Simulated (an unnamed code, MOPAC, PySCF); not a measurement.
Two rigid molecules brought together: C2H6Mg ··· CO (SMILES [CH3][Mg][CH3] and [C-]#[O+]). Monomers: optimised at B3LYP-D3(BJ) (def2-TZVP), held rigid. Orientation: lowest of the rigid-body minima from ten starts at GFN2-xTB (searched outside a hard wall at short contacts). The monomers approach along the line of their centres of mass (distance R); nothing else relaxes. The shortest distances reach bonding range, where SAPT0 and rigid monomers are unreliable.

Computed with: RHF/6-31G* = restricted Hartree-Fock/6-31G*, spherical d, no counterpoise correction run with PySCF; RKS-B3LYP/6-31G* = restricted B3LYP/6-31G*, spherical d, no counterpoise correction in PySCF; PM3, restricted, heats of formation (MOPAC); CCSD(T)/aug-cc-pVDZ = unnamed code with CCSD(T) on RHF/aug-cc-pVDZ, frozen core, counterpoise-corrected.

Interaction energies in kcal/mol:

```tsv
R / Å	RHF/6-31G*	RKS-B3LYP/6-31G*	PM3
2.32	23.37	13.75	-2.97
2.50	13.30	5.85	1.21
2.72	6.53	1.16	2.40
2.89	3.61	-0.53	6.08
3.21	0.87	-1.67	11.98
3.48	-0.08	-1.78	9.96
3.99	-0.56	-1.44	4.61
4.73	-0.43	-0.84	1.48
5.66	-0.15	-0.31	0.39
6.98	0.00	-0.03	0.06
```

**Question.** Estimate the CCSD(T)/aug-cc-pVDZ values at these points.

**Answer.** 2.32: 19.61; 2.50: 10.35; 2.72: 4.42; 2.89: 2.02; 3.21: -0.01; 3.48: -0.55; 3.99: -0.62; 4.73: -0.34; 5.66: -0.13; 6.98: -0.04 (kcal/mol).
